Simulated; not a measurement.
Calculation: the program with frozen-core CCSD(T)/cc-pVTZ // CAM-B3LYP-D3(BJ)/def2-TZVP. The geometry is that of the parent before the electron was removed.

Input:
```yaml
crystal:
  periodic: [false, false, false]
  atoms:
    - { symbol: B, position_ang: [-0.598194, 0.757167, -0.169786] }
    - { symbol: C, position_ang: [0.90807, 0.617518, -0.292181] }
    - { symbol: C, position_ang: [0.522312, -0.647878, -0.02117] }
    - { symbol: N, position_ang: [-0.838636, -0.685599, -0.448897] }
    - { symbol: H, position_ang: [-1.334467, 1.520186, 0.362842] }
    - { symbol: H, position_ang: [1.840756, 1.112138, -0.097483] }
    - { symbol: H, position_ang: [0.982789, -1.457955, 0.538421] }
    - { symbol: H, position_ang: [-1.482629, -1.215579, 0.128253] }
basis:
  gaussian: { orbitals: cc-pVTZ }
correlation:
  method: ccsd_t
total_charge: 1
magnetization:
  spin_polarized: true
  initial_magnetization: 1
```

Output:

```
WARN dft: RAYON_NUM_THREADS=2 ignored (pool sized by the plan → 2); use --threads N
Functional definition: HF
1010 factors; integrals over basis functions are off by at most 1.1e-3 eV
mean field evaluation 1: about -4265.6287 eV, gradient 2.9e1 eV
mean field evaluation 2: about -4265.6329 eV, gradient 2.9e1 eV
mean field evaluation 4: about -4269.8562 eV, gradient 3.5e0 eV
mean field evaluation 8: about -4270.0707 eV, gradient 4.3e-1 eV
mean field evaluation 16: about -4270.0848 eV, gradient 1.7e-6 eV
mean field evaluation 32: about -4268.5670 eV, gradient 3.8e0 eV
mean field -4270.08484449 eV, -156.9227236674 hartree, gradient 1.7e-6 eV, S^2 0.844290; 1 other end points of the search recorded, 0 dependent functions left out
4 core orbitals not correlated
reference -4270.08484449 eV, -156.9227236674 hartree; 10, 9 occupied and 162, 163 virtual orbitals, 1010 factors
second order -15.31508335 eV of doubles, -0.00000000 eV of singles
cycle   1  -15.68084048 eV  change   -3.7e-1 eV  update   9.2e-2
cycle   2  -16.13688468 eV  change   -4.6e-1 eV  update   3.2e-2
cycle   3  -16.24519891 eV  change   -1.1e-1 eV  update   2.0e-2
cycle   4  -16.24186823 eV  change    3.3e-3 eV  update   9.0e-3
cycle   5  -16.24369127 eV  change   -1.8e-3 eV  update   4.1e-3
cycle   6  -16.24510909 eV  change   -1.4e-3 eV  update   2.1e-3
cycle   7  -16.24524489 eV  change   -1.4e-4 eV  update   1.3e-3
cycle   8  -16.24584491 eV  change   -6.0e-4 eV  update   7.4e-4
cycle   9  -16.24584436 eV  change    5.4e-7 eV  update   3.4e-4
cycle  10  -16.24580309 eV  change    4.1e-5 eV  update   1.6e-4
cycle  11  -16.24589318 eV  change   -9.0e-5 eV  update   9.5e-5
cycle  12  -16.24584788 eV  change    4.5e-5 eV  update   5.4e-5
cycle  13  -16.24586136 eV  change   -1.3e-5 eV  update   2.7e-5
cycle  14  -16.24583315 eV  change    2.8e-5 eV  update   1.1e-5
cycle  15  -16.24582884 eV  change    4.3e-6 eV  update   4.0e-6
perturbative correction -0.75225982 eV, -0.0276450384 hartree
Total energy: -4287.08293314 eV, -157.5473919037 hartree
```

Cost: about 110 core-seconds (a rough figure).
